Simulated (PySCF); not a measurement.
## `C#C[Si@@H](P)[C@@H](C)OC`, C$_{5}$H$_{11}$OPSi

Geometry (Å), atoms numbered from 1 in this order:
```xyz
19

C     2.434    2.580   -1.505
C     2.033    1.559   -1.010
Si    1.422    0.013   -0.190
P     1.471    0.156    2.036
C    -0.493   -0.113   -0.376
C    -0.957   -1.167   -1.373
O    -0.888   -0.409    0.960
C    -2.229   -0.155    1.276
H     2.784    3.469   -1.946
H     2.095   -1.106   -0.874
H     2.855    0.077    2.161
H     1.320   -1.203    2.245
H    -0.917    0.860   -0.666
H    -0.613   -2.151   -1.064
H    -0.543   -0.942   -2.353
H    -2.043   -1.191   -1.457
H    -2.905   -0.843    0.755
H    -2.506    0.876    1.022
H    -2.328   -0.300    2.350
```

Method: TDDFT B3LYP/def2-SVPD circular dichroism and optical rotation, one conformer, gas phase (PySCF). Geometry: GFN2-xTB.

The molecule is flexible and this is one conformer; a measurement averages over conformers.

Stereocentres: Si3 R, C5 S.

Question: What is the specific rotation at 633, 589.3, 546, 436, 405, 365, 355 nm?

Answer: [α] in deg dm⁻¹ (g/mL)⁻¹:
```csv
λ (nm),origin-invariant length gauge,modified velocity gauge,length gauge (centre of mass),isotropic polarisability (au)
633,+25.4,+14.5,+26.4,123.2
589.3,+31.7,+18.8,+32.8,123.8
546,+40.5,+25.1,+41.9,124.6
436,+90.3,+63.4,+93.3,128.0
405,+121.4,+88.6,+125.4,129.6
365,+191.0,+146.9,+197.1,132.4
355,+217.4,+169.4,+224.3,133.4
```

Question: And for the mirror image at 589.3 nm?

Answer: -31.7 deg dm⁻¹ (g/mL)⁻¹ (origin-invariant length gauge): the same size and the opposite sign.

Question: What is the molar rotation [Φ] = [α]·M/100 of the geometry above at 589.3 nm?

Answer: With M = 146.20 g/mol, +46.3 deg cm² dmol⁻¹ (origin-invariant length gauge).

The first excitation lies at 5.52 eV (225 nm) with R = -0.5 × 10⁻⁴⁰ esu² cm² (velocity form).

The PySCF run behind this (19 atoms in its input) needed 2.1 min of wall time on one thread of Arm Neoverse V1, with a peak memory of 1.2 GiB. The host was shared, so the time is rough.
